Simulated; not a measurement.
Se IV, configuration [Ar] 3d10 4p1 4f2 (not the ground configuration). Calculated with a radial shooting solver on a logarithmic mesh with Libxc functionals: scalar-relativistic Kohn-Sham, revPBE, spin-polarised, spherical densities, finite nucleus; open shells are filled with parallel spins first; Fermi nuclear charge, rms radius 4.14 fm.

Normalised radial functions P(r) = r R(r), r in bohr:

```
   r/bohr * 3p up, o 3d down, + 4p up (the largest magnitude, 1.41, reaches the edge; | marks zero, & curves that meet)
 0.001967                             &
 0.002254                             &
 0.002603                             &
 0.003006                             &
 0.003472                             &
 0.003977                             &
 0.004593                             &
 0.005305                             &
 0.006127                             &
 0.007075                             &
 0.008106                             &*
 0.009362                             &*
  0.01081                             &*
  0.01249                             &*
  0.01431                             o&
  0.01652                             o+*
  0.01908                             o+*
  0.02204                             o+ *
  0.02545                             o+  *
  0.02916                             o +  *
  0.03367                             o +   *
  0.03889                             o +    *
  0.04491                             |o +    *
  0.05145                             |o +     *
  0.05942                             |o  +      *
  0.06862                             | o +       *
  0.07925                             |  o +       *
  0.09153                             |  o +        *
   0.1049                             |    &        *
   0.1211                             |    +o       *
   0.1399                             |   +   o   *
   0.1615                             |  +     *o
   0.1851                             | +  *      o
   0.2137                             &              o
   0.2468                       *  +  |                o
    0.285                 *      +    |                   o
   0.3292           *          +      |                     o
   0.3771      *              +       |                      o
   0.4356   *                 +       |                       o
    0.503  *                   +      |                       o
   0.5809   *                    +    |                      o
   0.6656      *                    + |                    o
   0.7686          *                  | +               o
   0.8877              *              |     +        o
    1.025                   *         |         + o
    1.184                       *     |        o   +
    1.356                         *   |     o         +
    1.567                           * |   o           +
    1.809                            *| o             +
    2.089                             *o           +
    2.394                             *o         +
    2.765                             &      +
    3.193                             &    +
    3.687                             &  +
    4.258                             &+
    4.879                             &+
    5.634                             &
    6.507                             &
    7.515                             &
     8.61                             &
    9.943                             &
    11.48                             &
```

3p up: eigenvalue -206.05 eV, 1 radial node at r = 0.214 bohr, <r> = 0.588 bohr, 90 % of the charge inside 0.898 bohr. 3d down: eigenvalue -105.55 eV, 0 radial nodes, <r> = 0.617 bohr, 90 % of the charge inside 1.02 bohr. 4p up: eigenvalue -46.533 eV, 2 radial nodes at r = 0.208, 0.725 bohr, <r> = 1.77 bohr, 90 % of the charge inside 2.59 bohr.

Cost: the calculation behind this needed 0.22 s on one thread (processor not recorded).
